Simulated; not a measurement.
Reactions of `C[Si](F)(F)CO`.

Calculated with an electronic-structure code (gas phase, PBE0-D4/def2-TZVP geometries, no zero-point term in ΔE). CCSD(T)/CBS is the MP2 limit (def2-TZVPP, def2-QZVPP) plus CCSD(T) − MP2 in def2-TZVPP, frozen cores. This one scheme is used for every species, atoms too. DFT in def2-TZVPP. No spin–orbit coupling; open shells (•) take unrestricted orbitals. Spin–orbit coupling would lower the free atoms: a little for C, F, O, Si. Elements past krypton have def2 core potentials. Bonds to I, Sn are less sure, by a few kJ/mol each and by 10 to 20 or more in all where they break to atoms, as the def2 sets lack core-valence functions. Each species was taken in one conformer, which may not be the lowest.

```tsv
reaction	r2SCAN-D4 (kJ/mol)	B2PLYP (kJ/mol)
`C[Si](F)(F)CO` → 2 C• + 2 F• + 6 H• + O• + Si•	4815	4753
`C[Si](F)(F)CO` + `C[NH][SnH2][OH]` → `C[N](C)[SnH2][OH]` + `OC[SiH](F)F`	94	90
`C[Si](F)(F)CO` + H–F → `OCF` + `C[SiH](F)F`	26	23
`C[Si](F)(F)CO` + HCl → `C[Si](F)(F)Cl` + CH₃OH	-118	-118
`C[Si](F)(F)CO` + HI → `C[Si](F)(F)I` + CH₃OH	-93	-92
`C[Si](F)(F)CO` → `F[Si]F` + `CCO`	199	167
`C[Si](F)(F)CO` + H₂ → `OC[SiH](F)F` + CH₄	-4	-14
`C[Si](F)(F)CO` + H₂ → `C[Si](C)(F)F` + H₂O	-136	-141
`C[Si](F)(F)CO` + `CCO` → `CCO[Si](C)(F)F` + CH₃OH	-133	-137
`C[Si](F)(F)CO` → `C[Si]F` + `OCF`	400	376
```

Task: Give the CCSD(T)/CBS values in the same order. (Best estimate.)

Result: Computed: 4820, 89, 37, -116, -96, 178, -7, -144, -136, 389 kJ/mol.

Largest T1 diagnostic: 0.015, for `F[Si]F`.

Wall-clock times of runs on species here (2 to 15 atoms): PBE0-D4/def2-TZVPP single point (20 runs), 0.05 to 6.5 s each on 2 to 4 threads, plus one NVIDIA H100 GPU for 2 of the runs; PBE0-D4/def2-TZVP vibrational analysis (16 runs), 0.15 s to 2.4 min each on 2 to 4 threads. They ran on various AMD EPYC, Arm Neoverse and Intel Xeon processors (where recorded). Some hosts and some GPUs were shared, and the program was a development build.
